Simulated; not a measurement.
Problem. Charge is removed step by step from the 3d down level of Sg+, starting from [Ar] 3d(up 5, down 5) 4s2 4p6 4d10 4f14 5s2 5p6 5d10 5f14 6s2 6p6 6d3 7s2. Calculated with a radial shooting solver on a logarithmic mesh with Libxc functionals: scalar-relativistic Kohn-Sham, PBE, spin-polarised, spherical densities, point nucleus; open shells are filled with parallel spins first (spin-orbit coupling, left out, can overturn this in heavy ions). At the starting occupation the eigenvalue is -5387.7 eV. Estimate the energy to remove one whole electron from this level, the eigenvalue at the end, and how far E(n) bends from a straight line.

Solution. Delta-SCF 5429.2 eV; final eigenvalue -5502.7 eV; the deviation from the straight line is -14.349 eV at 0.5 electron removed, the largest on the grid computed. Slater's transition state (half an electron removed) gives 5444.8 eV. Integrating minus the eigenvalue over the occupation (Janak's theorem) gives 5444.9 eV. In this scalar-relativistic scheme the density is built from large components alone, so the theorem holds only approximately. The mean slope of the eigenvalue, de/dn, is 115 eV per electron.

Timing: 11 timed runs behind this needed 0.38 to 0.4 s of wall time each (median 0.39 s), on one thread (processor not recorded).
